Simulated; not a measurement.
Ideal-gas functions of Br2FHOSi, SMILES `O[Si](F)(Br)Br` at 500 K and 1 bar, from a frequency run at PBE0-D4/def2-TZVP.

Molar mass 223.9 g/mol, point group C1 (symmetry number 1), electronic degeneracy 1, moments of inertia 214.363, 588.98, 677.018 u Å². Harmonic wavenumbers (cm⁻¹, unscaled): 109, 128, 215, 235, 253, 268, 416, 523, 810, 898, 999, 3909.

Use S(trans) = R[1.5 ln M + 2.5 ln T − 1.1517]; rotational temperatures θ = 24.2544 K / I; S(rot) = R[ln(√π/σ · √(T³/θAθBθC)) + 1.5]; for each mode x = 1.438777 ν̃/T, S = R[x/(eˣ − 1) − ln(1 − e⁻ˣ)] and H = RT x/(eˣ − 1); 1 cm⁻¹ = 0.0119627 kJ/mol; R = 8.31446 J/(mol·K).

Task: By hand: the entropy, in J/(mol·K).

Result: Translation 187.1. Rotation: θ = 0.1131, 0.0412, 0.0358 K, giving 130.9. Vibration, mode by mode: 17.99, 16.67, 12.44, 11.72, 11.13, 10.68, 7.30, 5.66, 2.94, 2.41, 1.91, 0.00, in all 100.8. Electronic 0.0. Sum 418.8 J/(mol·K).

Task: By hand: H − E and G − E in kJ/mol, counted from the electronic energy.

Result: Zero-point energy ½ × 8763 × 0.0119627 = 52.4; thermal vibration 25.0; translation, rotation and pV give 4 RT = 16.6. H − E = 94.0 kJ/mol, and G − E = 94.0 − 500 × 418.8/1000 = -115.4 kJ/mol.

Vibration gives 24 % of the entropy, 34.7 J/(mol·K) of it from the modes under 150 cm⁻¹: soft modes count most, and the harmonic formula is weakest for them. The sum counts one conformer and one mirror image; others add a mixing term.

Wall-clock times of runs on this molecule (6 atoms): PBE0-D4/def2-TZVP relaxation, 47 s; PBE0-D4/def2-TZVP vibrational analysis, 1.9 min. They ran on 4 threads of Arm Neoverse V2. The hosts were shared with other jobs. The program was a development build.
